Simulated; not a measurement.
Zr IV, configuration [Kr] 4d1.

Method: scalar-relativistic Kohn-Sham, SOGGA, spin-polarised, spherical densities, finite nucleus; open shells are filled with parallel spins first (spin-orbit coupling, left out, can overturn this in heavy ions); Fermi nuclear charge, rms radius 4.2694 fm; computed with a radial shooting solver on a logarithmic mesh with Libxc functionals.

Energy parts (eV):
total: -97813.933
kinetic: 100571.323
electron-nucleus: -234580.947
Hartree: 39211.413
exchange-correlation: -3015.721

Orbitals (lengths in bohr, moments of r in powers of bohr):
| orbital | occ. | eigenvalue (eV) | <1/r> | <r> |
|---|---|---|---|---|
| 1s down | 1 | -17840.41 | 41.23 | 0.03708 |
| 1s up | 1 | -17840.40 | 41.23 | 0.03708 |
| 2s up | 1 | -2495.996 | 9.245 | 0.1627 |
| 2s down | 1 | -2495.895 | 9.245 | 0.1627 |
| 2p up | 3 | -2229.336 | 9.010 | 0.1418 |
| 2p down | 3 | -2229.261 | 9.010 | 0.1418 |
| 3s up | 1 | -431.8850 | 3.138 | 0.4587 |
| 3s down | 1 | -431.8256 | 3.138 | 0.4587 |
| 3p up | 3 | -345.0151 | 2.981 | 0.4623 |
| 3p down | 3 | -344.9494 | 2.980 | 0.4623 |
| 3d up | 5 | -202.3244 | 2.740 | 0.4525 |
| 3d down | 5 | -202.2253 | 2.740 | 0.4524 |
| 4s up | 1 | -81.7114 | 1.124 | 1.204 |
| 4s down | 1 | -81.0404 | 1.128 | 1.200 |
| 4p up | 3 | -59.4120 | 0.9930 | 1.343 |
| 4p down | 3 | -58.6330 | 0.9975 | 1.338 |
| 4d up | 1 | -28.4928 | 0.7139 | 1.829 |
| 4d down | 0 | -27.5539 | 0.7164 | 1.826 |
| 5s up | 0 | -24.3531 | 0.4490 | 2.911 |
| 5s down | 0 | -23.4764 | 0.4490 | 2.906 |
| 5p up | 0 | -18.9969 | 0.3864 | 3.370 |

The highest occupied level is 4d up at -28.493 eV. Spin moment in Bohr magnetons: 1. The electron density at the nucleus is 7.596e+04 e/bohr^3 (large components only). The density falls to 0.001 e/bohr^3 at r = 3.24 bohr. Summed over all electrons, <r^2> = 24.15 bohr^2, which gives a Langevin (diamagnetic) susceptibility term of -19.1 x 10^-6 cm^3/mol.

Run time: the run behind this took 0.26 s on one thread (processor not recorded).
